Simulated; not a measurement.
Calculated with an electronic-structure code (gas phase, PBE0-D4/def2-TZVP geometries, no zero-point term in ΔE). CCSD(T)/CBS is the MP2 limit (def2-TZVPP, def2-QZVPP) plus CCSD(T) − MP2 in def2-TZVPP, frozen cores. Double bonds are as drawn, so ΔE can hold a change between cis and trans. Functionals use def2-TZVPP. B3LYP here is the variant with VWN-RPA as its local correlation; programs differ in this. One conformer a species, not always the lowest.

`C/C=C(\O)[SiH3]` + `B[SiH](O)[SiH3]` → `B[SiH]([SiH3])O[SiH3]` + `C/C=C/O`  (ligand exchange at the Si–C bond)

`C/C=C(\O)[SiH3]`:

Z-matrix (Å, degrees):
```
C
C 1 1.489
H 1 1.089 2 111.4
H 1 1.095 2 110.9 3 -120.7
H 1 1.094 2 110.9 3 121.0
C 2 1.336 1 125.4 3 3.3
H 2 1.085 1 117.7 3 -177.0
Si 6 1.868 2 121.1 1 178.9
O 6 1.375 2 119.3 1 0.8
H 8 1.483 6 109.5 2 7.1
H 8 1.489 6 110.8 2 -114.6
H 8 1.491 6 109.4 2 128.0
H 9 0.959 6 110.2 2 -171.1
```

`B[SiH](O)[SiH3]`:

Z-matrix (Å, degrees):
```
Si
O 1 1.659
Si 1 2.364 2 111.5
B 1 1.984 2 112.4 3 -117.5
H 1 1.496 2 110.7 3 117.1
H 2 0.958 1 117.2 3 -60.1
H 3 1.491 1 109.6 2 49.7
H 3 1.488 1 111.9 2 -69.9
H 3 1.488 1 110.2 2 169.1
H 4 1.195 1 123.5 2 12.8
H 4 1.197 1 118.2 2 -172.2
```

`B[SiH]([SiH3])O[SiH3]`:

Cartesian coordinates in Å:
```
B -1.926 -1.633 0.434
Si -0.230 -0.606 0.561
Si -0.875 1.650 0.836
O 0.760 -0.772 -0.745
Si 2.123 -0.199 -1.441
H -2.313 -2.152 -0.571
H -2.638 -1.668 1.395
H 0.525 -0.973 1.798
H -1.611 1.800 2.120
H -1.755 2.106 -0.274
H 0.329 2.526 0.866
H 2.342 -0.937 -2.708
H 1.979 1.254 -1.729
H 3.289 -0.396 -0.540
```

`C/C=C/O`:

Cartesian coordinates in Å:
```
C 1.409 0.094 0.229
C -0.073 0.252 0.284
C -0.911 -0.386 -0.524
O -2.263 -0.294 -0.533
H 1.811 -0.281 1.176
H 1.700 -0.608 -0.556
H 1.910 1.046 0.025
H -0.478 0.931 1.034
H -0.564 -1.075 -1.288
H -2.540 0.322 0.153
```

CCSD(T)/CBS gives -110.7 kJ/mol.

Task: Another level gave -107.1 kJ/mol. Which?
A. B3LYP-D4/def2-TZVPP
B. PBE-D4/def2-TZVPP
C. r2SCAN-D4/def2-TZVPP
D. PBE0-D4/def2-TZVPP

Result: C. r2SCAN-D4 -107.1, B3LYP-D4 -113.2, PBE0-D4 -103.0, PBE-D4 -94.7 kJ/mol.

Largest T1 diagnostic among the species: 0.014.

In def2-TZVPP, CCSD(T) changes the Hartree–Fock value by +25.6 kJ/mol (the triples alone add +4.4 kJ/mol) and MP2 changes it by +24.7 kJ/mol. From PBE to PBE0 (25 % exact exchange), in def2-TZVPP and without D4, ΔE moves by −8.1 kJ/mol.

CCSD(T)/CBS has its own doubt, a few kJ/mol and more with outer-core shells, so smaller differences from it don't rank the levels.

Wall times of runs on species here (10 to 14 atoms): PBE-D4/def2-TZVPP single point (4 runs), 1.9 to 4.1 s each on 2 to 4 threads; PBE0-D4/def2-TZVPP single point (4 runs), 1.8 to 5.5 s each on 2 to 4 threads; B3LYP-D4/def2-TZVPP single point (4 runs), 2.8 to 9.5 s each on 2 to 4 threads; MP2/def2-QZVPP single point (4 runs), 16 to 38 s each on 2 to 4 threads; PBE0-D4/def2-TZVP vibrational analysis (2 runs), 83 s to 2.7 min each on 2 threads; CCSD(T)/def2-TZVPP single point (4 runs), 48 s to 11 min each on 2 to 4 threads. They ran on various Arm Neoverse and Intel Xeon processors. The hosts were shared, so the times are rough. The program was a development build.
